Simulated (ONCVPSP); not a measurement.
Building the ONCV potential for gold (Au) (PBE, scalar-relativistic).

The input file (ONCVPSP 4.0.1):

```
# ATOM AND REFERENCE CONFIGURATION
# atsym  z   nc   nv     iexc    psfile
  Au 79.00   12    2        4      upf
#
#   n    l    f
    1    0    2.00
    2    0    2.00
    2    1    6.00
    3    0    2.00
    3    1    6.00
    3    2   10.00
    4    0    2.00
    4    1    6.00
    4    2   10.00
    4    3   14.00
    5    0    2.00
    5    1    6.00
    5    2   10.00
    6    0    1.00
#
# PSEUDOPOTENTIAL AND OPTIMIZATION
# lmax
    2
#
#   l,   rc,      ep,       ncon, nbas, qcut
    0    2.40    0.00    4    8    3.30
    1    2.35    0.03    4    8    4.20
    2    1.65    0.00    3    8    8.10
#
# LOCAL POTENTIAL
# lloc, lpopt,  rc(5),   dvloc0
    4    3    1.55    3.00
#
# VANDERBILT-KLEINMAN-BYLANDER PROJECTORs
# l, nproj, debl
    0    2    1.40
    1    2    3.50
    2    2    1.50
#
# MODEL CORE CHARGE
# icmod, fcfact, rcfact
    2    0.45    0.70
#
# LOG DERIVATIVE ANALYSIS
# epsh1, epsh2, depsh
   -2.00    5.00    0.02
#
# OUTPUT GRID
# rlmax, drl
    6.00    0.01
#
# TEST CONFIGURATIONS
# ncnf
    4
# nvcnf
#   n    l    f
    2
    5    2   10.00
    6    0    0.00
#
    2
    5    2    9.00
    6    0    0.00
#
    2
    5    2    8.00
    6    0    0.00
#
    3
    5    2   10.00
    6    0    0.00
    6    1    1.00
#
```

Command:

```bash
oncvpsp.x < Au.dat > Au.out
```

Output (shortened: citation, most of the input echo, consistency checks and plot data are left out):

```
ONCVPSP  (Optimized Norm-Conservinng Vanderbilt PSeudopotential)
scalar-relativistic version 4.0.1

#   n    l    f        energy (Ha)
    1    0    2.00    -2.9689259E+03
    2    0    2.00    -5.2382240E+02
    2    1    6.00    -4.5276778E+02
    3    0    2.00    -1.2363495E+02
    3    1    6.00    -1.0302982E+02
    3    2   10.00    -8.1043342E+01
    4    0    2.00    -2.6835011E+01
    4    1    6.00    -2.0080110E+01
    4    2   10.00    -1.1976524E+01
    4    3   14.00    -2.9811731E+00
    5    0    2.00    -3.9824900E+00
    5    1    6.00    -2.1969617E+00
    5    2   10.00    -2.5273410E-01
    6    0    1.00    -2.1176012E-01

Reference configufation results
  iterations    27
  all-electron total energy (Ha)   -1.90118705D+04

Begin loop to  construct optimized pseudo wave functions
and semi-local pseudopoentials for all angular momenta

   Wellstate for l =  0  n =  8
     eigenvalue =   1.1882
     asymptotic potential =   1.6882
     half-point radius =  5.5799

Calculating optimized projector #   1

 for l=   0

    Fraction of norm inside rc  0.381068
    Optimizing pswf for qcut=   3.30 a_B^-1,  ecut=   5.46 Ha
    Residual kinetic energy error=  2.41D-04 Ha
 ERROR pspot:  first pseudo wave function has node,          program will stop
 ERROR pspot: try changing psp parameters for this l
```

The run stopped because the optimised pseudo-wave of the first projector has a node, so the radial equation cannot be inverted for a potential.

The run took about 0.37 s on one core of a shared server CPU.
